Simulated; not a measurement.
Reactions of CH5FO2Sn, SMILES `[CH3][Sn]([OH])([OH])[F]`.

Program: an electronic-structure code. Geometries: PBE0-D4/def2-TZVP. ΔE: electronic, gas phase. CBS: MP2 limit from def2 TZ/QZ plus the TZ coupled-cluster correction, frozen cores. This one scheme is used for every species. def2 core potentials past Kr. For Sn outer-core shells are correlated without core-valence functions, which leaves a few kJ/mol of doubt a bond. Each species was taken in one conformer, which may not be the lowest.

(1) Order these by ΔE at CCSD(T)/CBS, lowest first. (Best estimate.)
A. `[CH3][Sn]([OH])([OH])[F]` + H₂O → `[CH3][Sn]([OH])([OH])[OH]` + H–F
B. `[CH3][Sn]([OH])([OH])[F]` + H–F → `[OH][Sn]([OH])([F])[F]` + CH₄
C. `[CH3][Sn]([OH])([OH])[F]` + H₂ → `[CH3][SnH]([OH])[OH]` + H–F
D. `[CH3][Sn]([OH])([OH])[F]` + `C[SiH2]C(F)S` → `[OH][Sn]([OH])([F])[F]` + `C[SiH2]C(C)S`

Largest T1 diagnostic: 0.015, for `[OH][Sn]([OH])([F])[F]`.

Answers

(1) D (-89.8 kJ/mol), B (-40.4 kJ/mol), A (+35.0 kJ/mol), C (+54.5 kJ/mol).

Wall-clock times of runs on species here: PBE0-D4/def2-TZVP vibrational analysis (9 runs), 0.15 s to 6.7 min each. They ran on 2 to 4 threads of various Arm Neoverse and Intel Xeon processors (where recorded). Some shared hosts; development build.
